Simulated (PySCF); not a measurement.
A PySCF script (with the pyscf-properties extension) for the NMR shieldings of SMILES N#[C][GeH2][GeH]1[CH2]C=C[CH2]1, C5H9Ge2N, on a GFN2-xTB geometry:

```python
import basis_set_exchange as bse
import numpy as np
from pyscf import gto, dft
from pyscf.prop import nmr

atoms = """
N     4.260304   -1.123502    0.063456
C     3.501916   -0.265517    0.094406
Ge    2.184785    1.125445    0.122608
Ge    0.098999    0.347557   -0.822204
C    -0.426792   -1.488684   -0.261488
C    -1.748279   -1.274532    0.412037
C    -2.264466   -0.062894    0.526403
C    -1.545989    1.134434   -0.018969
H     2.887977    2.270047   -0.563670
H     2.127911    1.505015    1.583389
H     0.141501    0.507702   -2.334724
H    -0.531231   -2.181042   -1.097925
H     0.283463   -1.940683    0.434853
H    -2.255570   -2.146157    0.802032
H    -3.214285    0.105801    1.015339
H    -2.170104    1.652840   -0.748301
H    -1.337138    1.846201    0.782847
"""
names = dict.fromkeys(["N", "C", "Ge", "H"], "pcSseg-1")
basis = {el: gto.basis.parse(bse.get_basis(n, elements=[el], fmt="nwchem")) for el, n in names.items()}
mol = gto.M(atom=atoms, basis=basis, charge=0, verbose=0)
mf = dft.RKS(mol, xc="PBE0")
mf.grids.level = 2
mf.grids.alignment = dft.numint.BLKSIZE   # the property module wants whole blocks of grid points
mf.conv_tol = 1e-9
mf.kernel()

calc = nmr.RKS(mf)   # GIAO
C = mf.mo_coeff
Co = C[:, mf.mo_occ > 0]
resp = mf.gen_response(singlet=True, hermi=2)
def vind(x):   # induced exchange potential for any number of trial vectors
    d = np.einsum("pi,xij,qj->xpq", C, 2 * x.reshape(-1, C.shape[1], Co.shape[1]), Co, optimize=True)
    return np.einsum("xpq,pi,qj->xij", resp(d - d.transpose(0, 2, 1)), C, Co, optimize=True).ravel()
mo1, _ = nmr.rhf.solve_mo1(calc, with_cphf=vind)
sigma = calc.kernel(mo1)
for i, s in enumerate(sigma):   # ppm
    print("%2d %-2s %9.2f" % (i, mol.atom_pure_symbol(i), np.trace(s) / 3))
```

Task: What does it print?

Result: 
```
 0 N     -99.09
 1 C      65.79
 2 Ge   1621.05
 3 Ge   1455.03
 4 C     164.07
 5 C      48.00
 6 C      49.36
 7 C     164.61
 8 H      27.40
 9 H      27.55
10 H      26.91
11 H      29.42
12 H      29.37
13 H      25.47
14 H      25.55
15 H      29.57
16 H      29.69
```

These numbers come from an equivalent density-fitted implementation of the same equations, which agrees with the script to about 0.01 ppm for H and up to a few tenths of a ppm for heavy atoms, so last digits may differ.

Relativistic effects, spin–orbit coupling among them, are left out; they matter for Ge and for the light atoms bonded to it.

Size and cost of the density-fitted run: 229 basis functions, 100 s wall time on 1 thread of an Arm Neoverse N1, shared host; peak memory 1.1 GiB.
